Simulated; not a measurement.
Q: Calculated with a radial shooting solver on a logarithmic mesh with Libxc functionals: scalar-relativistic Kohn-Sham, LDA (Slater exchange, Perdew-Wang correlation), spin-polarised, spherical densities, finite nucleus; open shells are filled with parallel spins first (spin-orbit coupling, left out, can overturn this in heavy ions); Fermi nuclear charge, rms radius of each element as measured or else 0.836 A^(1/3) + 0.57 fm. Response by self-consistent Sternheimer equations with the Hartree and adiabatic LDA kernel, the relativistic mass of each level held fixed and spin-orbit coupling left out. For heavy and open-shell atoms this level of theory can miss by tens of per cent. Estimate the static dipole polarisabilities of Rn8+ ([Xe] 4f14 5d10) and Bi5+ ([Xe] 4f14 5d10) and the C6 coefficients of the three pairs.

A: alpha = 1.522 and 2.907 bohr^3; C6 = 5.746 (Rn8+-Rn8+), 8.860 (Rn8+-Bi5+), 14.05 (Bi5+-Bi5+) hartree bohr^6.

Cost: two timed runs behind this took 2.9 s of wall time each, on one thread (processor not recorded).
